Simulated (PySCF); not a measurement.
Here is a job for PySCF.
```python
from pyscf import gto, scf, dft

mol = gto.Mole()
mol.atom = '''
    O     0.965243   -0.682663   -0.072977
    C     0.272153    0.258955    0.168123
    O    -0.979298    0.513219   -0.000943
    H    -1.520474   -0.198179   -0.417378
'''
mol.basis = 'sto-3g'
mol.charge = 0
mol.spin = 1
mol.verbose = 4
mol.build()

mf = dft.UKS(mol)
mf.xc = 'b3lyp'
mf.kernel()
```

Task: What does this run give for the <S^2>, total energy, number of basis functions, dipole moment, nuclear repulsion energy?

Result: 
The <S^2> is 0.752, the total energy comes out as -186.4801 Eh and the number of basis functions comes out as 16. The dipole moment is 2.05 D and the nuclear repulsion energy is 63.4095 Eh.

These values belong to the state on which the SCF converged, which isn't shown to be the lowest.
